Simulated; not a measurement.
Po+, 83 electrons, occupied as [Hg] 6p2 7s1 (not the ground configuration).

Calculated with a radial shooting solver on a logarithmic mesh with Libxc functionals: Dirac Kohn-Sham, RPBE, spin-unpolarised, spherical densities, finite nucleus; open shells are shared between the two j in proportion to 2j + 1; Fermi nuclear charge, rms radius 5.5628 fm.

Energy parts (eV):
| part | energy |
|---|---|
| total | -605189.75 |
| kinetic | 710130.22 |
| electron-nucleus | -1535215.10 |
| Hartree | 230975.05 |
| exchange-correlation | -11079.92 |

Orbitals (lengths in bohr, moments of r in powers of bohr; r(max) is where P^2 peaks; r(90%) holds 90 % of the orbital's charge):
1s1/2: occ. 2; eigenvalue (eV) -93050.44; r(90%) 0.0285; r(max) 0.009479; <r^4> 3.139e-07; <r> 0.01554
2s1/2: occ. 2; eigenvalue (eV) -16790.12; r(90%) 0.102; r(max) 0.05548; <r^4> 0.00004449; <r> 0.06468
2p1/2: occ. 2; eigenvalue (eV) -16146.85; r(90%) 0.0887; r(max) 0.04041; <r^4> 0.00002606; <r> 0.05291
2p3/2: occ. 4; eigenvalue (eV) -13690.91; r(90%) 0.101; r(max) 0.04836; <r^4> 0.00004326; <r> 0.06208
3s1/2: occ. 2; eigenvalue (eV) -4083.912; r(90%) 0.248; r(max) 0.1561; <r^4> 0.001599; <r> 0.1681
3p1/2: occ. 2; eigenvalue (eV) -3791.174; r(90%) 0.239; r(max) 0.1453; <r^4> 0.001378; <r> 0.1587
3p3/2: occ. 4; eigenvalue (eV) -3239.388; r(90%) 0.263; r(max) 0.1612; <r^4> 0.001999; <r> 0.1754
3d3/2: occ. 4; eigenvalue (eV) -2758.712; r(90%) 0.237; r(max) 0.1250; <r^4> 0.001301; <r> 0.1521
3d5/2: occ. 6; eigenvalue (eV) -2642.176; r(90%) 0.243; r(max) 0.1293; <r^4> 0.001452; <r> 0.1571
4s1/2: occ. 2; eigenvalue (eV) -959.2761; r(90%) 0.530; r(max) 0.3501; <r^4> 0.03445; <r> 0.3700
4p1/2: occ. 2; eigenvalue (eV) -831.0512; r(90%) 0.538; r(max) 0.3472; <r^4> 0.03603; <r> 0.3704
4p3/2: occ. 4; eigenvalue (eV) -694.1849; r(90%) 0.587; r(max) 0.3793; <r^4> 0.05121; <r> 0.4052
4d3/2: occ. 4; eigenvalue (eV) -485.3688; r(90%) 0.607; r(max) 0.3697; <r^4> 0.05785; <r> 0.4079
4d5/2: occ. 6; eigenvalue (eV) -459.8230; r(90%) 0.623; r(max) 0.3793; <r^4> 0.06412; <r> 0.4189
4f5/2: occ. 6; eigenvalue (eV) -188.2834; r(90%) 0.672; r(max) 0.3326; <r^4> 0.08913; <r> 0.4261
4f7/2: occ. 8; eigenvalue (eV) -182.3056; r(90%) 0.682; r(max) 0.3370; <r^4> 0.09418; <r> 0.4321
5s1/2: occ. 2; eigenvalue (eV) -183.5627; r(90%) 1.15; r(max) 0.7545; <r^4> 0.7729; <r> 0.8105
5p1/2: occ. 2; eigenvalue (eV) -138.4120; r(90%) 1.23; r(max) 0.7873; <r^4> 1.014; <r> 0.8597
5p3/2: occ. 4; eigenvalue (eV) -111.3287; r(90%) 1.36; r(max) 0.8624; <r^4> 1.499; <r> 0.9468
5d3/2: occ. 4; eigenvalue (eV) -47.5496; r(90%) 1.71; r(max) 0.9816; <r^4> 3.723; <r> 1.148
5d5/2: occ. 6; eigenvalue (eV) -44.0899; r(90%) 1.77; r(max) 1.010; <r^4> 4.273; <r> 1.186
6s1/2: occ. 2; eigenvalue (eV) -28.0419; r(90%) 2.85; r(max) 1.764; <r^4> 28.82; <r> 1.983
6p1/2: occ. 0.666667; eigenvalue (eV) -17.7964; r(90%) 3.41; r(max) 2.016; <r^4> 58.54; <r> 2.332
6p3/2: occ. 1.33333; eigenvalue (eV) -14.6906; r(90%) 3.83; r(max) 2.251; <r^4> 92.96; <r> 2.615
6d3/2: occ. 0; eigenvalue (eV) -5.0554; r(90%) 6.81; r(max) 3.698; <r^4> 892.9; <r> 4.493
6d5/2: occ. 0; eigenvalue (eV) -4.8974; r(90%) 7.01; r(max) 3.847; <r^4> 995.1; <r> 4.630
7s1/2: occ. 1; eigenvalue (eV) -6.5702; r(90%) 7.19; r(max) 4.575; <r^4> 1146; <r> 5.030
7p1/2: occ. 0; eigenvalue (eV) -4.5672; r(90%) 8.77; r(max) 5.501; <r^4> 2519; <r> 6.126
7p3/2: occ. 0; eigenvalue (eV) -4.1066; r(90%) 9.44; r(max) 6.044; <r^4> 3421; <r> 6.633

The highest occupied level is 7s1/2 at -6.570 eV. The electron density at the nucleus is 3.219e+06 e/bohr^3. Summed over all electrons, <r^2> = 81.41 bohr^2, which gives a Langevin (diamagnetic) susceptibility term of -64.5 x 10^-6 cm^3/mol.

Cost: the run behind this needed 0.27 s (wall time) on one thread (processor not recorded).
